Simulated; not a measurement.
The numbers below are computed, except where a source is named.
Task: Level of theory: scalar-relativistic Kohn-Sham, LDA (Slater exchange, VWN5 correlation), spin-polarised, spherical densities, finite nucleus; open shells are filled with parallel spins first (spin-orbit coupling, left out, can overturn this in heavy ions); Fermi nuclear charge, rms radius of each element as measured or else 0.836 A^(1/3) + 0.57 fm (a radial shooting solver on a logarithmic mesh with Libxc functionals). Response by self-consistent Sternheimer equations with the Hartree and adiabatic LDA kernel, the relativistic mass of each level held fixed and spin-orbit coupling left out. For heavy and open-shell atoms this level of theory can miss by tens of per cent. Rank Bk5+, Bk6+, Bk4+, Bk+, Bk2+, Bk3+, Bk (NIST ground configurations) by static dipole polarisability, largest first.

Result: Bk 123.8, Bk+ 51.26, Bk2+ 12.24, Bk3+ 8.047, Bk4+ 6.129, Bk5+ 4.995, Bk6+ 4.202 bohr^3.

Time and hardware: 7 timed runs behind this took 1.7 to 4.8 s of wall time each (median 1.9 s), on one thread (processor not recorded).
